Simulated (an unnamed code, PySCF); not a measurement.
Molecule: CH3Li, net charge 0, singlet state. SMILES: [CH3][Li]
Coordinates optimised at B3LYP-D3(BJ)/def2-TZVP (unnamed code):
```
C
H 1 1.0977
H 1 1.0977 2 106.12
H 1 1.0977 2 106.12 3 112.60
Li 1 1.9692 2 112.65 3 -123.70
```
Charge 0, spin multiplicity 1.

Wanted: atomisation energy, in kcal/mol. Conventions: no dispersion term unless named; non-relativistic; spin-orbit terms left out; open shells spin-unrestricted; six Cartesian d functions in 6-31G* and its kin unless marked 5d; atomisation electronic, to ground-state atoms; valence correlation only. Basis-set limits of correlation are two-point, X^-3; Hartree-Fock from the larger set. First-principles rows: single points at B3LYP-D3(BJ) geometries (unnamed code).

```csv
species,coefficient,"E at B3LYP/6-31G* (unnamed code), Eh","E at M06-2X/def2-TZVPD (PySCF), Eh"
[Li][CH3] (CH3Li),-1,-47.40108,-47.38633
C atom,+1,-37.84628,-37.84258
H atom,+3,-0.50027,-0.49815
Li atom,+1,-7.49098,-7.48194
```

Coupled cluster (unnamed code) is a level with limits of its own, used here on species with T1 under 0.025 (0.045 for open shells) and stable references: CCSD(T)/CBS(def2-TZVPPD,def2-QZVPPD). Value to compare with, CCSD(T)/CBS(def2-TZVPPD,def2-QZVPPD) (unnamed code): 355.7 kcal/mol. 1 Eh = 627.5095 kcal/mol.

Compute it at each level from the table, and compare with CCSD(T)/CBS(def2-TZVPPD,def2-QZVPPD) (unnamed code).


- B3LYP/6-31G*: the sum of coefficient times E is 0.56301 Eh, or 353.29 kcal/mol. Result: 353.3 kcal/mol. Its difference against CCSD(T)/CBS(def2-TZVPPD,def2-QZVPPD) (unnamed code) is -2.4 kcal/mol.
- M06-2X/def2-TZVPD: the sum of coefficient times E is 0.56736 Eh, or 356.02 kcal/mol. Result: 356.0 kcal/mol. Its difference against CCSD(T)/CBS(def2-TZVPPD,def2-QZVPPD) (unnamed code) is 0.3 kcal/mol.
